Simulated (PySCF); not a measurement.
B(Cl)(OH)2(NH3) (BClH5NO2), SMILES N.OB(O)Cl (of its parts, which are bonded in the computed structure), neutral, multiplicity 1.

Geometry optimised at B3LYP-D3(BJ)/def2-SVP. The structure was generated by enumeration; whether it is a known compound was not checked. The values are those of a single conformer.

Two levels are set side by side: TDA-PBE/def2-SVPD (PySCF) and TDA-ωB97X/def2-SVPD (PySCF). Vertical, same geometry. The lowest singlet is HOMO→LUMO 100 % with PBE and HOMO→LUMO 83 % with the other functional; states are paired by order. Differences are taken from unrounded values.

| quantity | TDA-ωB97X | TDA-PBE | TDA-PBE minus TDA-ωB97X |
|---|---|---|---|
| lowest singlet excitation (eV) | 7.52 | 5.29 | -2.23 |
| lowest triplet excitation (TDA) (eV) | 7.43 | 5.24 | -2.19 |
| first bright state (f over 0.05) (eV) | 7.79 | 5.90 | -1.89 |
| its oscillator strength | 0.06 | 0.07 | 0.01 |

Functionals without exact exchange tend to place singlet excitations lower, as here. Differences between two approximate levels are no errors against the true value.

Rough cost on one machine, each run with all the roots and properties that it gave: TDA-ωB97X against TDA-PBE about 5 times.
